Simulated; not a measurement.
The numbers below are computed, except where a source is named.
Isoelectronic series with 83 electrons, each ion in its NIST ground configuration. Code: a radial shooting solver on a logarithmic mesh with Libxc functionals. Model: scalar-relativistic Kohn-Sham, PBE, spin-unpolarised, spherical densities, finite nucleus; Fermi nuclear charge, rms radius of each element as measured or else 0.836 A^(1/3) + 0.57 fm. Total energies (hartree) and orbital eigenvalues (eV):

ion    configuration  E (hartree)         6p         6s
Bi          [Hg] 6p3  -21524.2697    -4.5726   -14.4606
Po+         [Hg] 6p3  -22185.1036   -12.9728   -24.9610
At2+        [Hg] 6p3  -22858.8643   -23.0766   -37.2123
Rn3+        [Hg] 6p3  -23545.1112   -34.5850   -50.9154
Fr4+        [Hg] 6p3  -24244.7306   -47.3483   -65.9334
Ra5+        [Hg] 6p3  -24957.4607   -61.2764   -82.1838
Ac6+        [Hg] 6p3  -25683.7614   -76.3080   -99.6161
Th7+        [Hg] 6p3  -26422.9827   -92.4001  -118.1904
Pa8+        [Hg] 6p3  -27176.5815  -109.5191  -137.8896
U9+         [Hg] 6p3  -27943.0189  -127.6411  -158.6851
Np10+   [Hg] 5f1 6p2  -28724.4111  -144.8405  -178.2348
Pu11+   [Hg] 5f1 6p2  -29519.1146  -164.7478  -201.0158
Am12+   [Hg] 5f1 6p2  -30328.9239  -185.6179  -224.8909

Run times: 13 timed runs behind this needed 0.22 to 0.25 s of wall time each (median 0.23 s), on one thread (processor not recorded).
